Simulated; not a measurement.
Reactions of CH₈BClSi₂ (`CB[SiH]([SiH3])Cl`).

Isolated molecules relaxed with PBE0-D4/def2-TZVP; ΔE leaves out vibrations. CCSD(T)/CBS adds triple-zeta CCSD(T) − MP2 to the extrapolated MP2 energy (def2 sets, frozen cores). This one scheme is used for every species. Triplets are unrestricted, without spin–orbit coupling. For Ge outer-core shells are correlated without core-valence functions, which leaves a few kJ/mol of doubt a bond. Scalar relativity is left out up to krypton. One conformer a species, not always the lowest.

| reaction | CCSD(T)/CBS(def2) (kJ/mol) |
| --- | --- |
| `CB[SiH]([SiH3])Cl` + H₂O → `CB[SiH](O)Cl` + SiH₄ | -88 |
| `CB[SiH]([SiH3])Cl` + `CN(C)BF` → `CN(C)[SiH]([SiH3])Cl` + `CBBF` | 101 |
| `CB[SiH]([SiH3])Cl` + H–F → `CBF` + `[SiH3][SiH2]Cl` | ? |
| `CB[SiH]([SiH3])Cl` + `N=[C]1[CH2][GeH2]1` → `[SiH3]/N=[C]1/[CH2][GeH2]1` + `CB[SiH2]Cl` | -41 |
| `CB[SiH]([SiH3])Cl` + CH₃OH → `CO[SiH]([SiH3])Cl` + `BC` | -109 |
| `CB[SiH]([SiH3])Cl` → `CB[SiH2][SiH2]Cl` | 0 |
| `CB[SiH]([SiH3])Cl` → `B[SiH]([SiH3])Cl` + `[CH2]` (triplet) | 491 |
| `CB[SiH]([SiH3])Cl` → `CB[SiH2]Cl` + `[SiH2]` | ? |
| `CB[SiH]([SiH3])Cl` + `O[SiH2][SiH2]O` → `O[SiH2][SiH2]O[SiH3]` + `CB[SiH2]Cl` | -92 |
| `CB[SiH]([SiH3])Cl` + H₂ → `B[SiH]([SiH3])Cl` + CH₄ | ? |

Fill in the missing values. (An estimate is asked.)

The program gave: `CB[SiH]([SiH3])Cl` + H–F → `CBF` + `[SiH3][SiH2]Cl`: -156.1 kJ/mol; `CB[SiH]([SiH3])Cl` → `CB[SiH2]Cl` + `[SiH2]`: +246.6 kJ/mol; `CB[SiH]([SiH3])Cl` + H₂ → `B[SiH]([SiH3])Cl` + CH₄: -12.2 kJ/mol.

Largest T1 diagnostic: 0.014, for `[SiH2]`.

Wall-clock times of runs on species here (2 to 16 atoms): PBE0-D4/def2-TZVP relaxation (24 runs), 0.15 s to 3.7 min each; PBE0-D4/def2-TZVP vibrational analysis (20 runs), 0.15 s to 9.1 min each. They ran on 2 to 8 threads of various AMD EPYC, Arm Neoverse and Intel Xeon processors (where recorded). Some hosts were shared, so the times are rough. The program was a development build.
